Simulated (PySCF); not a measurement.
InMe2(malonaldehydate), C5H9InO2.
Z-matrix (Å and degrees, PBE0-D3(BJ)/def2-SVP geometry), rows numbered from 1:
```
In
C   1  2.1454
H   2  1.0988  1  108.96
H   2  1.0990  1  111.16  3  -120.18
H   2  1.0997  1  110.09  3   119.41
C   1  2.1451  2  141.48  3   173.97
H   6  1.0992  1  108.95  2   171.76
H   6  1.0992  1  110.91  2    51.74
H   6  1.0996  1  110.35  2   -68.72
O   1  2.2061  2  104.53  3    37.17
C  10  1.2590  1  126.44  2  -102.93
C  11  1.4012 10  128.40  1     0.14
C  12  1.4018 11  125.46 10     0.23
O  13  1.2584 12  128.40 11    -0.14
H  11  1.1093 10  115.51  1  -179.91
H  12  1.0908 11  117.27 10  -179.95
H  13  1.1096 12  116.04 11   179.80
```

The closed-shell ground state was solved at several levels (PySCF, density fitting, gas phase). Atoms past krypton carry effective core potentials; spin–orbit coupling is left out.

```csv
level,basis functions,HOMO (eV),LUMO (eV),gap (eV),dipole (D)
PBE0/pcSseg-1 (def2-TZVP on In),214,-6.79,-1.52,5.27,0.67
PBE0/def2-SVPD,250,-6.84,-1.64,5.20,0.66
```

Q: What might KT2/pcSseg-1 (def2-TZVP on In) (214 basis functions) give for the same quantities?

A: HOMO -5.75 eV, LUMO -2.38 eV, gap 3.37 eV, dipole 0.49 D.

Q: Over all these levels, which gives the widest orbital gap and which the narrowest?

A: PBE0/pcSseg-1 (def2-TZVP on In) (global hybrid, 25 % exact exchange) has the widest, 5.27 eV, and KT2/pcSseg-1 (def2-TZVP on In) (GGA) the narrowest, 3.37 eV. The two share the basis. From the narrowest to the widest the HOMO moves by -1.04 eV and the LUMO by +0.86 eV.

Q: How far do the dipole and the HOMO energy spread over the levels?

A: The dipole runs from 0.49 to 0.67 D (mean 0.60 D) and the HOMO from -6.84 to -5.75 eV.

One conformer stands for the species.

Wall times with 17 atoms in the input: PBE0/pcSseg-1 In:def2-TZVP NMR shielding, 43 s; KT2/pcSseg-1 In:def2-TZVP NMR shielding, 48 s; TDDFT PBE0/def2-SVPD, 76 s. They ran on one thread of Arm Neoverse V2. The times give a sense of scale, and aren't a controlled comparison. The hosts were shared with other jobs, which can slow a run.
